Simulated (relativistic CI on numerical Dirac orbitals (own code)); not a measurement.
Method of calculation: Dirac-Coulomb-Breit CI, orbitals from a KLI potential per configuration, model QED (radiative potential, 1s self-energy scaled to tabulated hydrogen-like ionisation energies up to Z = 110 and extrapolated), unscaled Slater integrals (own radial code, finite nucleus).

The strongest absorption lines from the ground level of an ion, among the configurations computed and to levels below about 334 eV (vacuum wavelength in Å, gf): 38.287 (1.7), 38.578 (19), 38.670 (3.8), 38.701 (13), 38.722 (25), 48.029 (3.2), 48.361 (2.3), 48.469 (1.7).

Problem. Which ion is it?
A. Og XLVII
B. Og XLIII
C. Fl XLI
D. Og XLV

Solution. D. Og XLV has 74 electrons and the ground level 5s²5p⁶5d⁶ ³F4; the strongest line goes to 5s²5p⁶5d⁵5f ³G°5. The pattern of lines fixes the number of electrons, and along that sequence the line energies rise steadily with the charge (about as its square where n changes within one kind of shell, about linearly where n is kept but much faster in heavy ions where fine structure, which grows about as Z⁴, sets the gap, and irregularly where shells cross), which fixes Z. Configurations outside the model, such as inner-shell arrays, can give stronger lines. At this charge energies of transitions that change n are usually good to better than 1 %, and those within a shell (Δn = 0) to a few per cent.

LS names give the leading component of a level, which can be under half, so a name can repeat, a term be missing and a line seem to break the LS rules.

Timing: the run behind this took 2.4 s of wall time on one thread (processor not recorded).
